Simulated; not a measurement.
**Nudged elastic band run: Cl$_{2}$FH$_{2}$O$_{2}$Zr**

input.yaml

```yaml
crystal:
  periodic: [false, false, false]
  atoms:
    - { symbol: Zr, position_ang: [-0.012015, -0.05548, 0.016663] }
    - { symbol: Cl, position_ang: [0.110248, 0.456946, 2.367124] }
    - { symbol: O, position_ang: [1.74185, -0.354647, -0.66584] }
    - { symbol: H, position_ang: [2.597241, -0.548296, -1.005828] }
    - { symbol: F, position_ang: [-0.78227, 1.43301, -0.904048] }
    - { symbol: O, position_ang: [-1.118988, -1.582148, -0.256089] }
    - { symbol: H, position_ang: [-1.636946, -2.354832, -0.395454] }
    - { symbol: Cl, position_ang: [-0.015919, -0.174853, 5.962669] }
magnetization:
  spin_polarized: true
  initial_magnetization: 1
basis:
  gaussian: { orbitals: def2-SVP }
hamiltonian:
  xc: hf
neb:
  order_check: false
  images: 5
  f_tol: 0.03
  max_iterations: 60
  final_atoms:
    - { symbol: Zr, position_ang: [-0.09007334, -0.12740135, -0.75283076] }
    - { symbol: Cl, position_ang: [0.29240162, -0.04949582, 3.69931096] }
    - { symbol: O, position_ang: [1.83197178, -0.32324577, -0.87434881] }
    - { symbol: H, position_ang: [2.76007634, -0.46161911, -0.9205531] }
    - { symbol: F, position_ang: [-0.87875278, 1.64291781, -0.85992406] }
    - { symbol: O, position_ang: [-1.22912745, -1.67003901, -0.49039872] }
    - { symbol: H, position_ang: [-1.75497754, -2.43645974, -0.35163416] }
    - { symbol: Cl, position_ang: [-0.04831764, 0.24504299, 5.66957567] }
  initial_path:
    images:
      - { positions_ang: [[-0.012015, -0.05548, 0.016663], [0.110248, 0.456946, 2.367124], [1.74185, -0.354647, -0.66584], [2.597241, -0.548296, -1.005828], [-0.78227, 1.43301, -0.904048], [-1.118988, -1.582148, -0.256089], [-1.636946, -2.354832, -0.395454], [-0.015919, -0.174853, 5.962669]] }
      - { positions_ang: [[-0.00777906, -0.03799572, 0.01044538], [0.07354657, 0.30820847, 2.5007413], [1.81217581, -0.23950709, -0.67418687], [2.48745911, -0.68631208, -0.93814691], [-0.83133876, 1.49224076, -0.82586502], [-1.07151641, -1.61947944, -0.39842301], [-1.56862687, -2.28833886, -0.23312953], [-0.01071939, -0.10911605, 5.67776166]] }
      - { positions_ang: [[-0.00354313, -0.02051143, 0.00422775], [0.03684514, 0.15947094, 2.6343586], [1.88250163, -0.12436718, -0.68253374], [2.37767723, -0.82432815, -0.87046581], [-0.88040752, 1.55147152, -0.74768204], [-1.02404483, -1.65681089, -0.54075703], [-1.50030774, -2.22184572, -0.07080506], [-0.00551977, -0.04337909, 5.39285432]] }
      - { positions_ang: [[0.00069281, -0.00302715, -0.00198987], [0.0001437, 0.01073341, 2.7679759], [1.95282744, -0.00922726, -0.69088061], [2.26789534, -0.96234423, -0.80278472], [-0.92947628, 1.61070228, -0.66949905], [-0.97657324, -1.69414233, -0.68309104], [-1.43198861, -2.15535258, 0.09151941], [-0.00032016, 0.02235786, 5.10794698]] }
      - { positions_ang: [[-0.02956257, -0.04448522, -0.25227017], [0.09756301, -0.009343, 3.07842092], [1.91254222, -0.1139001, -0.75203667], [2.43195567, -0.79543585, -0.84204085], [-0.91256845, 1.62144079, -0.73297406], [-1.06075798, -1.68610789, -0.61886027], [-1.53965159, -2.24905497, -0.05619844], [-0.01631932, 0.09658624, 5.29515654]] }
      - { positions_ang: [[-0.05981795, -0.08594328, -0.50255047], [0.19498232, -0.02941941, 3.38886594], [1.872257, -0.21857294, -0.81319274], [2.59601601, -0.62852748, -0.88129698], [-0.89566062, 1.6321793, -0.79644906], [-1.14494271, -1.67807345, -0.55462949], [-1.64731456, -2.34275736, -0.2039163], [-0.03231848, 0.17081461, 5.4823661]] }
      - { positions_ang: [[-0.09007334, -0.12740135, -0.75283076], [0.29240162, -0.04949582, 3.69931096], [1.83197178, -0.32324577, -0.87434881], [2.76007634, -0.46161911, -0.9205531], [-0.87875278, 1.64291781, -0.85992406], [-1.22912745, -1.67003901, -0.49039872], [-1.75497754, -2.43645974, -0.35163416], [-0.04831764, 0.24504299, 5.66957567]] }
```

Run as:

```bash
$ dft run input.yaml --threads 4 --pin off --max-ram 5120MiB --backend cpu --events-out ev --progress --plain --runs-dir out
```

Output, in part (warnings, iteration lines, the closing report on the highest movable image, with atoms numbered from 0):

```
NEB end point (image 0): max|allowed force component| = 9.083e-3 eV/Å (the criterion of neb.relax_end_points is 1.000e-2)
NEB end point (image 6): max|allowed force component| = 2.597e-2 eV/Å (the criterion of neb.relax_end_points is 1.000e-2)
NEB iter   1: max|band force component| = 8.996e0 eV/Å  barrier→ = 4.1944 eV  barrier← = 0.7228 eV  Δτ_max = 0.2000 Å  (1415 SCF iters)
NEB iter   2: max|band force component| = 2.853e0 eV/Å  barrier→ = 3.5743 eV  barrier← = 0.1028 eV  Δτ_max = 0.1946 Å  (403 SCF iters)
NEB iter   3: max|band force component| = 1.252e0 eV/Å  barrier→ = 3.5394 eV  barrier← = 0.0679 eV  Δτ_max = 0.2000 Å  (370 SCF iters)
NEB iter   4: max|band force component| = 1.088e0 eV/Å  barrier→ = 3.4982 eV  barrier← = 0.0267 eV  Δτ_max = 0.1942 Å  (412 SCF iters)
NEB iter   5: max|band force component| = 5.115e-1 eV/Å  barrier→ = 3.5703 eV  barrier← = 0.0987 eV  Δτ_max = 0.1942 Å  (426 SCF iters)
NEB iter   6: max|band force component| = 8.255e-1 eV/Å  barrier→ = 3.4762 eV  barrier← = 0.0047 eV  Δτ_max = 0.0700 Å  (406 SCF iters)
NEB iter   7: max|band force component| = 5.485e-1 eV/Å  barrier→ = 3.4745 eV  barrier← = 0.0029 eV  Δτ_max = 0.0534 Å  (432 SCF iters)
NEB iter   8: max|band force component| = 7.352e-2 eV/Å  barrier→ = 3.4734 eV  barrier← = 0.0019 eV  CI = image 5  Δτ_max = 0.1000 Å  (409 SCF iters)
NEB iter   9: max|band force component| = 3.743e-1 eV/Å  barrier→ = 3.4781 eV  barrier← = 0.0065 eV  CI = image 5  Δτ_max = 0.0499 Å  (410 SCF iters)
NEB iter  10: max|band force component| = 2.931e-1 eV/Å  barrier→ = 3.4777 eV  barrier← = 0.0062 eV  CI = image 5  Δτ_max = 0.0501 Å  (410 SCF iters)
NEB iter  11: max|band force component| = 2.379e-1 eV/Å  barrier→ = 3.4760 eV  barrier← = 0.0044 eV  CI = image 5  Δτ_max = 0.0501 Å  (408 SCF iters)
NEB iter  12: max|band force component| = 2.172e-1 eV/Å  barrier→ = 3.4738 eV  barrier← = 0.0023 eV  CI = image 5  Δτ_max = 0.0501 Å  (434 SCF iters)
NEB iter  13: max|band force component| = 1.932e-1 eV/Å  barrier→ = 3.4723 eV  barrier← = 0.0007 eV  CI = image 5  Δτ_max = 0.0501 Å  (422 SCF iters)
NEB iter  14: max|band force component| = 1.742e-1 eV/Å  barrier→ = 3.4713 eV  barrier← = -0.0003 eV  CI = image 5  Δτ_max = 0.0502 Å  (442 SCF iters)
NEB iter  15: max|band force component| = 7.012e-2 eV/Å  barrier→ = 3.4700 eV  barrier← = -0.0015 eV  CI = image 5  Δτ_max = 0.1010 Å  (416 SCF iters)
NEB iter  16: max|band force component| = 2.871e0 eV/Å  barrier→ = 3.6340 eV  barrier← = 0.1624 eV  CI = image 4  Δτ_max = 0.0503 Å  (432 SCF iters)
NEB iter  17: max|band force component| = 2.935e0 eV/Å  barrier→ = 3.5866 eV  barrier← = 0.1150 eV  CI = image 4  Δτ_max = 0.1017 Å  (431 SCF iters)
NEB iter  18: max|band force component| = 1.321e0 eV/Å  barrier→ = 3.4648 eV  barrier← = -0.0068 eV  CI = image 5  Δτ_max = 0.1946 Å  (448 SCF iters)
NEB iter  19: max|band force component| = 2.706e0 eV/Å  barrier→ = 3.7707 eV  barrier← = 0.2991 eV  CI = image 4  Δτ_max = 0.2000 Å  (392 SCF iters)
NEB iter  20: max|band force component| = 1.904e0 eV/Å  barrier→ = 3.4635 eV  barrier← = -0.0081 eV  CI = image 5  Δτ_max = 0.2000 Å  (387 SCF iters)
NEB iter  21: max|band force component| = 2.742e0 eV/Å  barrier→ = 3.6934 eV  barrier← = 0.2219 eV  CI = image 4  Δτ_max = 0.2000 Å  (355 SCF iters)
NEB iter  22: max|band force component| = 1.643e0 eV/Å  barrier→ = 3.4642 eV  barrier← = -0.0073 eV  CI = image 5  Δτ_max = 0.1970 Å  (438 SCF iters)
NEB iter  23: max|band force component| = 2.755e0 eV/Å  barrier→ = 3.7082 eV  barrier← = 0.2366 eV  CI = image 4  Δτ_max = 0.2000 Å  (342 SCF iters)
NEB iter  24: max|band force component| = 2.333e0 eV/Å  barrier→ = 3.5674 eV  barrier← = 0.0958 eV  CI = image 4  Δτ_max = 0.1978 Å  (377 SCF iters)
NEB iter  25: max|band force component| = 1.824e0 eV/Å  barrier→ = 3.4611 eV  barrier← = -0.0104 eV  CI = image 5  Δτ_max = 0.2000 Å  (386 SCF iters)
NEB iter  26: max|band force component| = 2.957e0 eV/Å  barrier→ = 3.5365 eV  barrier← = 0.0649 eV  CI = image 4  Δτ_max = 0.2000 Å  (403 SCF iters)
NEB iter  27: max|band force component| = 2.056e0 eV/Å  barrier→ = 3.4617 eV  barrier← = -0.0099 eV  CI = image 5  Δτ_max = 0.1946 Å  (442 SCF iters)
NEB iter  28: max|band force component| = 2.915e0 eV/Å  barrier→ = 3.5084 eV  barrier← = 0.0369 eV  CI = image 4  Δτ_max = 0.1993 Å  (363 SCF iters)
NEB iter  29: max|band force component| = 2.300e0 eV/Å  barrier→ = 3.4614 eV  barrier← = -0.0101 eV  CI = image 5  Δτ_max = 0.1981 Å  (445 SCF iters)
NEB iter  30: max|band force component| = 3.751e-1 eV/Å  barrier→ = 3.4640 eV  barrier← = -0.0075 eV  CI = image 5  Δτ_max = 0.1141 Å  (413 SCF iters)
NEB iter  31: max|band force component| = 2.763e0 eV/Å  barrier→ = 3.6833 eV  barrier← = 0.2117 eV  CI = image 4  Δτ_max = 0.2000 Å  (416 SCF iters)
NEB iter  32: max|band force component| = 1.846e0 eV/Å  barrier→ = 3.5681 eV  barrier← = 0.0965 eV  CI = image 4  Δτ_max = 0.1994 Å  (400 SCF iters)
NEB iter  33: max|band force component| = 2.418e0 eV/Å  barrier→ = 3.4601 eV  barrier← = -0.0114 eV  CI = image 5  Δτ_max = 0.1985 Å  (394 SCF iters)
NEB iter  34: max|band force component| = 2.273e0 eV/Å  barrier→ = 3.4561 eV  barrier← = -0.0155 eV  CI = image 5  Δτ_max = 0.1986 Å  (426 SCF iters)
NEB iter  35: max|band force component| = 2.755e0 eV/Å  barrier→ = 3.5455 eV  barrier← = 0.0739 eV  CI = image 4  Δτ_max = 0.2000 Å  (395 SCF iters)
NEB iter  36: max|band force component| = 9.591e-1 eV/Å  barrier→ = 3.4601 eV  barrier← = -0.0114 eV  CI = image 5  Δτ_max = 0.2000 Å  (442 SCF iters)
NEB iter  37: max|band force component| = 6.767e-1 eV/Å  barrier→ = 3.4575 eV  barrier← = -0.0141 eV  CI = image 5  Δτ_max = 0.2000 Å  (421 SCF iters)
NEB iter  38: max|band force component| = 2.689e-1 eV/Å  barrier→ = 3.4551 eV  barrier← = -0.0164 eV  CI = image 5  Δτ_max = 0.0716 Å  (401 SCF iters)
NEB iter  39: max|band force component| = 1.806e-1 eV/Å  barrier→ = 3.4551 eV  barrier← = -0.0165 eV  CI = image 5  Δτ_max = 0.2000 Å  (412 SCF iters)
NEB iter  40: max|band force component| = 2.759e-1 eV/Å  barrier→ = 3.4529 eV  barrier← = -0.0186 eV  CI = image 5  Δτ_max = 0.1006 Å  (439 SCF iters)
NEB iter  41: max|band force component| = 3.091e-1 eV/Å  barrier→ = 3.4520 eV  barrier← = -0.0195 eV  CI = image 5  Δτ_max = 0.0501 Å  (412 SCF iters)
NEB iter  42: max|band force component| = 8.382e-2 eV/Å  barrier→ = 3.4514 eV  barrier← = -0.0201 eV  CI = image 5  Δτ_max = 0.0994 Å  (410 SCF iters)
NEB iter  43: max|band force component| = 7.882e-2 eV/Å  barrier→ = 3.4522 eV  barrier← = -0.0194 eV  CI = image 5  Δτ_max = 0.1007 Å  (405 SCF iters)
NEB iter  44: max|band force component| = 1.147e-1 eV/Å  barrier→ = 3.4508 eV  barrier← = -0.0208 eV  CI = image 5  Δτ_max = 0.0499 Å  (414 SCF iters)
NEB iter  45: max|band force component| = 4.991e-2 eV/Å  barrier→ = 3.4513 eV  barrier← = -0.0202 eV  CI = image 5  Δτ_max = 0.0994 Å  (450 SCF iters)
NEB iter  46: max|band force component| = 8.568e-2 eV/Å  barrier→ = 3.4523 eV  barrier← = -0.0192 eV  CI = image 5  Δτ_max = 0.0498 Å  (455 SCF iters)
NEB iter  47: max|band force component| = 7.977e-2 eV/Å  barrier→ = 3.4528 eV  barrier← = -0.0187 eV  CI = image 5  Δτ_max = 0.0498 Å  (461 SCF iters)
NEB iter  48: max|band force component| = 1.583e-1 eV/Å  barrier→ = 3.4532 eV  barrier← = -0.0183 eV  CI = image 5  Δτ_max = 0.0249 Å  (451 SCF iters)
NEB iter  49: max|band force component| = 7.333e-2 eV/Å  barrier→ = 3.4532 eV  barrier← = -0.0184 eV  CI = image 5  Δτ_max = 0.0424 Å  (458 SCF iters)
NEB iter  50: max|band force component| = 7.184e-2 eV/Å  barrier→ = 3.4531 eV  barrier← = -0.0184 eV  CI = image 5  Δτ_max = 0.0213 Å  (387 SCF iters)
NEB iter  51: max|band force component| = 5.167e-2 eV/Å  barrier→ = 3.4533 eV  barrier← = -0.0183 eV  CI = image 5  Δτ_max = 0.0213 Å  (344 SCF iters)
NEB iter  52: max|band force component| = 1.975e-2 eV/Å  barrier→ = 3.4531 eV  barrier← = -0.0185 eV  CI = image 5  Δτ_max = 0.0000 Å  (1698 SCF iters)
Total energy: -33075.92484921 eV, -1215.5178185413 hartree
Atom 0 at    -0.157006    -0.113020    -0.618985 Å, force     0.003954    -0.001403     0.007008 eV/Å
Atom 1 at     1.079553    -0.153055     3.615329 Å, force     0.017755    -0.003634    -0.001021 eV/Å
Atom 2 at     1.772459    -0.299912    -0.634018 Å, force    -0.003673     0.000521    -0.004505 eV/Å
Atom 3 at     2.702717    -0.425642    -0.661403 Å, force    -0.002162     0.000419     0.001060 eV/Å
Atom 4 at    -0.946935     1.658313    -0.718168 Å, force    -0.000783    -0.000937    -0.000759 eV/Å
Atom 5 at    -1.303850    -1.661661    -0.425369 Å, force    -0.000664     0.001066    -0.004518 eV/Å
Atom 6 at    -1.828253    -2.434478    -0.326565 Å, force     0.000327     0.001386     0.002864 eV/Å
Atom 7 at    -0.435486     0.249154     4.888376 Å, force    -0.014755     0.002581    -0.000128 eV/Å
Dipole moment:     0.233353    -0.525825     0.091987 e Å
```

The run converged. The highest image is an end point: on this band no image between the ends rises above it. Inner images lie up to 0.004 eV below the lower end, so the ends aren't the lowest states on this path.

Final band (atoms are numbered from 1 in the order of the input):

```tsv
image	path coordinate (Å)	energy (eV)	Zr1–Cl2 (Å)	Cl2–Cl8 (Å)
0	0.00	0.00	2.41	3.65
1	0.89	0.00	2.41	3.65
2	1.78	0.00	2.41	3.77
3	2.67	0.05	2.42	3.25
4	3.57	2.27	3.24	2.62
5	4.46	3.45	4.41	2.02
6	5.72	3.47	4.47	2.02
```

The run took 10 min on 4 threads of Arm Neoverse V1, on a shared host, peak memory 0.55 GiB.
